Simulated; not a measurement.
Results of a calculation; reference values are marked as such.
Coherent X-ray form factor from a spherical all-electron density. Level of theory: Dirac Kohn-Sham, PBE, spin-unpolarised, spherical densities, finite nucleus; Fermi nuclear charge, rms radius of each element as measured or else 0.836 A^(1/3) + 0.57 fm (a radial shooting solver on a logarithmic mesh with Libxc functionals).

| sin(theta)/lambda (1/angstrom) | f0 (electrons) |
|---|---|
| 0.05 | 97.264 |
| 0.1 | 95.146 |
| 0.15 | 91.892 |
| 0.2 | 87.842 |
| 0.25 | 83.356 |
| 0.3 | 78.749 |
| 0.4 | 70.031 |
| 0.5 | 62.605 |
| 0.6 | 56.516 |
| 0.8 | 47.298 |
| 1 | 40.598 |
| 1.25 | 34.290 |
| 1.5 | 29.274 |
| 2 | 21.530 |

The species is in the configuration that NIST lists as its ground one. Which atom or ion scatters so?

Answer. The lawrencium ion Lr5+, [Rn] 5f12. Extrapolating in s^2 from the first two rows gives f0(0) = 98.0, near the electron count 98; among species with that count, the fall with angle is slower the higher Z, and the table is that of Z = 103; from so few rows the species is fixed only to a neighbour or two.

Cost: the run behind this took 0.21 s (wall time) on one thread (processor not recorded).
